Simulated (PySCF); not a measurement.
# Static response to an electric field

5-fluoro-m-xylene, C₈H₉F.
Geometry (GFN2-xTB, Å), atoms numbered from 1 in this order:
```xyz
18
C8H9F angstrom
C      2.594   -0.601   -0.038
C      1.219   -0.007   -0.019
C      0.090   -0.813    0.037
C     -1.192   -0.278    0.032
C     -2.392   -1.170    0.109
C     -1.345    1.101   -0.024
C     -0.217    1.897   -0.080
F     -0.370    3.240   -0.135
C      1.059    1.372   -0.081
H      3.276   -0.013    0.571
H      2.583   -1.624    0.330
H      2.980   -0.610   -1.058
H      0.211   -1.886    0.086
H     -2.178   -2.147   -0.318
H     -2.683   -1.313    1.150
H     -3.235   -0.730   -0.418
H     -2.323    1.556   -0.026
H      1.912    2.031   -0.130
```

Level: PBE0/def2-SVPD (PySCF), static field, nuclei fixed, core orbitals frozen in the response. The polarisability tensor in these axes (au):

```
x   115.69   1.52  -1.93
y     1.52 102.97  -2.10
z    -1.93  -2.10  59.55
```

Problem. What are the eigenvalues, a third of the trace, and Δα (Δα² = ½Σ(αi − αj)² over the three pairs)?

Solution. Principal values 59.39, 102.87 and 115.95 au; mean 92.74 au = 13.74 Å³ = 15.29 × 10⁻⁴⁰ C²·m²/J; Δα = 51.28 au (55 % of the mean).

Problem. What is the dipole moment, and where does it point?

Solution. (0.24, -2.03, 0.09) D, 2.04 D in size, pointing from the negative to the positive side. Measured along this direction, the outermost atoms are F8 at the negative end and H11, H13 and H14 at the positive end.

Problem. What would n − 1 = 2πNα be for an ideal gas of these molecules at 500 K and 1 atm, electronic part alone?

Solution. N = p/kT = 1.4678 × 10¹⁹ cm⁻³, so n − 1 = 2π × N × 13.74 × 10⁻²⁴ cm³ = 1267 × 10⁻⁶ at long wavelengths, for an ideal gas.

Problem. Molar refractivity from α?

Solution. Lorentz–Lorenz: R = (4π/3)N_A α = 2.5225 cm³/(mol·Å³) × 13.74 Å³ = 34.7 cm³/mol, in the limit of long wavelengths.

Problem. What depolarisation ratio follows for Rayleigh scattering of linearly polarised light, taking the static tensor?

Solution. ρ = 3Δα²/(45ᾱ² + 4Δα²) = 7890.3/(386995 + 10520.4) = 0.0198.

Problem. Sum over states: ᾱ = Σ f/ω², ω in Eh. What share falls to these 6 lowest TDDFT singlets (eV, f)? 5.34, 0.0079; 6.00, 0.0132; 6.72, 0.0007; 6.79, 0.4352; 6.82, 0.0109; 6.84, 0.6977.

Solution. They add up to 18.71 au, 20.2 % of the 92.74 au; the largest single term is 11.05 au, from the state at 6.84 eV. Terms in order: 0.21, 0.27, 0.01, 6.99, 0.17, 11.05 au. Higher excitations give the rest. The strengths listed sum to 1.166.

Problem. Find the Langevin capture rate constant for H3+ (3.023 u) meeting this molecule (124.069 u), k = 2.342 × 10⁻⁹ cm³/s × √(α in Å³ / reduced mass in u).

Solution. The reduced mass is 2.95 u, so k = 5.05 × 10⁻⁹ cm³/s. The formula leaves out the permanent dipole, which adds to the capture rate.

Isolated species at its GFN2-xTB geometry, gas phase.

Run time: the TDDFT PBE0/def2-SVPD run behind this (18 atoms in its input) needed 82 s of wall time on one thread of Arm Neoverse N1, with a peak memory of 1 GiB. The host was shared with other jobs.
